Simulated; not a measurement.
Question: These are the eigenvalues of the occupied orbitals of an atom or ion with whole-number occupations (eV). All-electron calculation, scalar-relativistic Kohn-Sham, MS2 meta-GGA, spin-unpolarised, spherical densities, finite nucleus; meta-GGA in the generalised Kohn-Sham scheme; Fermi nuclear charge, rms radius of each element as measured or else 0.836 A^(1/3) + 0.57 fm. Program: a radial shooting solver on a logarithmic mesh with Libxc functionals.

| orbital | eigenvalue |
|---|---|
| 1s | -93271.36 |
| 2s | -16845.57 |
| 2p | -14367.03 |
| 3s | -4093.907 |
| 3p | -3386.339 |
| 3d | -2686.511 |
| 4s | -955.6470 |
| 4p | -723.3723 |
| 4d | -460.7645 |
| 4f | -173.4036 |
| 5s | -172.5153 |
| 5p | -106.9556 |
| 5d | -33.4681 |
| 6s | -16.8290 |
| 6p | -5.6562 |

Which element is it, and in what charge state? The configuration may be excited.

Answer: Z = 84, polonium, charge 0: Po in [Hg] 6p4. The list shows which subshells hold electrons but not how many an open one holds; the 1s level, -3427.7 hartree, gives Z - s = 82.8 by -(Z - s)^2/2, which with screening and relativity narrows Z to a few neighbours, and the depths of the outer levels then fix element, charge and occupations together.

Cost: the run behind this took 0.19 s on one thread (processor not recorded).
